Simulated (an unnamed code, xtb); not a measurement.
CBrOSi: which of two structures lies lower

Structure X is a doublet given by its coordinates and structure Y is a doublet given by its coordinates. Both are isolated molecules in the gas phase, relaxed with B3LYP/6-31G*.

X (Å):

```xyz
4

C    -0.5566   -0.7512   -0.1548
Br   -1.7679    0.8455    0.2358
O     0.5419   -0.5543    0.4524
Si    2.0372   -0.3809    1.2238
```

Close contacts (Å): C1–Br2 2.04, C1–O3 1.27, O3–Si4 1.69.

Y (Å):

```yaml
atoms:
  - { symbol: C, position_ang: [-1.0447, -0.3602, -0.1547] }
  - { symbol: Br, position_ang: [0.6079, 0.7931, 2.0747] }
  - { symbol: O, position_ang: [-2.0393, -0.1138, -0.6868] }
  - { symbol: Si, position_ang: [0.6055, -0.9654, 0.5599] }
```

Close contacts (Å): C1–O3 1.15, C1–Si4 1.90, Br2–Si4 2.32.

Problem. Estimate E(Y) − E(X) at the level CCSD(T)/def2-SVP.

Solution. Calculated at CCSD(T)/def2-SVP: E(Y) − E(X) = −73.4 kcal/mol, so structure Y lies lower.

How the difference moves with the method:

```json
{"level": "B3LYP/6-31G*", "geometry": "B3LYP/6-31G*", "E(Y) − E(X) (kcal/mol)": "−67.2", "departure from the last row (kcal/mol)": "+6.2", "job, with rough time for the two": "optimisation, 67 s"}
{"level": "HF/def2-SVP", "geometry": "B3LYP/6-31G*", "E(Y) − E(X) (kcal/mol)": "−66.5", "departure from the last row (kcal/mol)": "+6.8", "job, with rough time for the two": "part of the CCSD(T) run"}
{"level": "MP2/def2-SVP", "geometry": "B3LYP/6-31G*", "E(Y) − E(X) (kcal/mol)": "−83.3", "departure from the last row (kcal/mol)": "−9.9", "job, with rough time for the two": "part of the CCSD(T) run"}
{"level": "CCSD(T)/def2-SVP", "geometry": "B3LYP/6-31G*", "E(Y) − E(X) (kcal/mol)": "−73.4", "departure from the last row (kcal/mol)": "", "job, with rough time for the two": "single point, 27 s"}
```

The levels shown agree on the order. The largest departure from CCSD(T)/def2-SVP is that of MP2/def2-SVP, 9.9 kcal/mol. Levels run at GFN2-xTB geometries aren't shown.

With harmonic frequencies from B3LYP/6-31G* (ideal gas, rigid rotor, one conformer each, 600 K, 1 atm): the zero-point term adds +0.8 kcal/mol; ΔH is −72.5 and ΔG −72.6 kcal/mol.

Open shells are spin-unrestricted, with notable spin contamination under HF/def2-SVP, MP2/def2-SVP, CCSD(T)/def2-SVP. The correlated steps freeze 16 core orbitals; the filled d shell of Br is correlated, in a basis made for valence electrons. Programs: unnamed code; the last row on 1 thread of Intel(R) Xeon(R) 6975P-C (Granite Rapids) on a shared host.

Run times: 14 timed runs behind this (inputs of 4 atoms), on one thread of Intel Xeon 6975P-C (Granite Rapids). The machines were shared with other jobs. The unnamed code was a development build.
